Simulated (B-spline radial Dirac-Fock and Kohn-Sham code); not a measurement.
Method: configuration-average Dirac-Fock orbitals. Computed with a B-spline atomic structure program.

Q: This computed X-ray form factor belongs to an atom or ion in its tabulated ground configuration. Which?

```tsv
sin θ/λ (Å⁻¹)	f₀
0.09	30.965
0.15	30.903
0.26	30.709
0.65	29.262
0.78	28.555
0.94	27.566
1.62	22.597
1.95	20.143
2.34	17.461
```

A: Es⁶⁸⁺, with 31 electrons in [Ar] 3d10 4s2 4p1. f₀ tends to the number of electrons as s goes to zero, which the first rows give only roughly, and the rate of fall reflects the nuclear charge, 99.
